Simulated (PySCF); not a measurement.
Gas-phase reaction: 4 CH3GeH3 + 3 C4H8 (1-butene) = 4 Ge(CH3)4

Energies from PySCF, thermal terms from the rigid-rotor harmonic-oscillator model, ideal gas at 1 bar. S°(298 K) at PBE0/def2-TZVP differs from the NASA 1993 table for C4H8 (1-butene) (-15 J/mol/K); whether the harmonic model or the table's entry is off was not settled. † marks an energy on the PBE0/def2-TZVP geometry and frequencies; other levels use their own. CCSD(T) freezes the core. 6-31G* has spherical d functions here. All species are closed-shell singlets. B3LYP is the form with VWN-RPA correlation. Ge: all electrons, no relativistic terms. CCSD(T) isn't extrapolated to the basis-set limit. The harmonic model lacks anharmonicity and excited electronic states, which grow with temperature; levels with a mode under 35 cm⁻¹ are left out. Internal rotation in CH3GeH3, C4H8 (1-butene), Ge(CH3)4 is treated as a harmonic vibration of one conformer, which makes the entropy rough.

ΔH° and ΔS° at 298 K: B3LYP/6-31G* -479 kJ, -440 J/K; CCSD(T)/def2-SVP† -475 kJ, -444 J/K; HF/6-31G* -440 kJ, -460 J/K; PBE/def2-SVP -511 kJ, -439 J/K; PBE/def2-TZVP† -558 kJ, -444 J/K.

With the heat capacities included, give log10 K (1 bar) at 500, 600, 1000, 1800, 2500 K from B3LYP/6-31G*, CCSD(T)/def2-SVP†, HF/6-31G*, PBE/def2-SVP, PBE/def2-TZVP†.


| T (K) | B3LYP/6-31G* | CCSD(T)/def2-SVP† | HF/6-31G* | PBE/def2-SVP | PBE/def2-TZVP† |
|---|---|---|---|---|---|
| 500 | 27.5 | 26.8 | 22.5 | 30.9 | 35.5 |
| 600 | 19.4 | 18.9 | 15.1 | 22.3 | 26.1 |
| 1000 | 3.6 | 3.3 | 0.7 | 5.5 | 7.7 |
| 1800 | -6.5 | -6.6 | -8.4 | -5.3 | -4.2 |
| 2500 | -9.8 | -9.9 | -11.4 | -8.8 | -8.1 |
